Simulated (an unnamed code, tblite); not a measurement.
Cost and result up the ladder for Cd(OH)2 (CdO2H2) (5 atoms). Charge 0, multiplicity 1. Geometry: PBE0-D4/def2-TZVP.

Cartesian coordinates in Å:
```
Cd -0.1746 -0.0032 -0.0039
O -0.3113 0.2572 1.9314
H 0.2849 0.9375 2.2524
O -0.2160 -0.2662 -1.9431
H 0.4170 -0.9253 -2.2368
```

The unnamed code on 4 threads of Arm Neoverse V1 on a shared host; xTB runs through tblite. Times are rough, summed over both states, and most runs start from the orbitals of an earlier one. PBE0-D4/def2-TZVP serves as the yardstick here, not as an exact answer. The other state is a triplet.

In the def2 sets Cd takes a core potential; there is no spin–orbit coupling. The xTB rows come from tblite. HOMO above LUMO, or a gap near zero within one spin, warns that the state may not be the lowest or that an electron is smeared out.

xTB has no spin-polarisation term.

```tsv
level	functions	wall time	vertical triplet (eV)	difference from PBE0-D4/def2-TZVP (eV)	remarks
GFN1-xTB	16	–	4.81	0.13	–
GFN2-xTB	14	–	4.45	-0.23	–
PBE-D4/def2-TZVP (with forces)	114	2.1 s	4.19	-0.50	gap within one spin near zero (triplet)
PBE0-D4/def2-TZVP	114	4.4 s	4.69	0.00	–
r2SCAN-D4/def2-TZVP	114	4.9 s	4.36	-0.33	gap within one spin near zero (triplet)
```
